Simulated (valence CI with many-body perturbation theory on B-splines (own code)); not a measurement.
Which ion has this spectrum?

A relativistic CI+MBPT calculation for an atom or ion with 5 electrons gives these levels (Ry):

```csv
J,Parity,E,g
1/2,odd,0.00,0.59
1/2,even,26.77,1.97
3/2,odd,229.05,1.28
3/2,even,248.07,1.60
5/2,even,251.24,1.28
1/2,even,258.22,1.28
3/2,even,258.27,0.96
3/2,odd,285.72,1.29
5/2,even,478.44,1.40
1/2,even,488.54,1.91
3/2,even,488.58,1.15
3/2,odd,510.07,1.42
5/2,odd,511.65,1.14
1/2,odd,517.15,0.59
```

The energies are calculated, and their last digits are not significant.

Question: Which is it?
A. At80+
B. Rn81+
C. Ra83+
D. Fr82+

Answer: D. Fr82+, ground level (2s^2 2p1/2) J=1/2.

The run behind this took 94 s of wall time on one thread of Arm Neoverse V1. The host was shared, so the time is rough.
